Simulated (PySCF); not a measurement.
Screening by computed properties: pick the candidate that meets the target.

All species are isolated and taken at one optimised geometry, non-relativistic unless stated; the electronic structure was computed with PySCF and density fitting.

Dipoles, sizes and rotational constants follow the conformer. The torsions of the flexible species, by atom-mapped SMILES:
- `[CH3:1][CH2:2][CH2:3][C@@H:4]1[CH2:5][SiH2:6]1`: C1–C2–C3–C4 178°, C2–C3–C4–C5 -75°
- `[CH2:1]=[CH:2][CH2:3][CH2:4][CH2:5][SiH3:6]`: C1–C2–C3–C4 -119°, C2–C3–C4–C5 180°, C3–C4–C5–Si6 180°
- `[CH3:1][CH:2]([CH3:3])[SiH:4]1[CH2:5][CH2:6]1`: C1–C2–Si4–C5 88°

The conformers of `[SiH3]C1CCCC1` aren't listed.

Question: Wanted: HOMO–LUMO gap between 9.6 eV and 10.4 eV (CAM-B3LYP/def2-SVPD) and lowest singlet excitation above 7 eV (TDDFT CAM-B3LYP/def2-SVPD), at GFN2-xTB geometries. Which candidate meets both?
A. `CC(C)[SiH]1CC1`
B. `CCC[C@@H]1C[SiH2]1`
C. `C=CCCC[SiH3]`
D. `[SiH3]C1CCCC1`

Answer: C. Computed values:
```
           species  HOMO–LUMO gap  lowest singlet excitation
CCC[C@@H]1C[SiH2]1        9.03 eV                    6.22 eV
    CC(C)[SiH]1CC1        9.26 eV                    6.46 eV
      C=CCCC[SiH3]        9.96 eV                    7.33 eV
     [SiH3]C1CCCC1       10.80 eV                    7.83 eV
```

Time and hardware: 4 timed runs behind this (TDDFT CAM-B3LYP/def2-SVPD; inputs of 18 atoms) took 83 to 95 s of wall time each, on one thread of Arm Neoverse N1. The hosts were shared, so the times are rough.
